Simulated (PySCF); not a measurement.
U⁺: excitation energy

U⁺ [Rn] 5f3 7s2 (high-spin determinant) → U⁺ [Rn] 5f4 7s1 (high-spin determinant), as a difference of total energies. All numbers are calculated (PySCF 2.14, the spin-free X2C one-electron Hamiltonian (Gaussian nucleus), in cc-pVDZ-X2C). Correlated levels: valence: [Xe] 4f14 5d10 frozen. The calculations carry no spin-orbit coupling.

| method | excitation energy (eV) |
| --- | --- |
| UHF | 1.134 |
| MP2 (valence) | 0.772 |
| SCS-MP2 (valence) | 1.262 |
| CCSD (valence) | 0.859 |
| CCSD(T) (valence) | 0.865 |

Question: How much does correlation contribute at CCSD(T) (valence)?

Answer: 0.865 − (1.134) = -0.269 eV, measured against UHF.

A first-order spin-orbit estimate (lowest level to lowest level, LS coupling) adds 0.088 eV.

One determinant can mix LS terms or lose the atom's symmetry, so its energy needn't be that of a pure term.
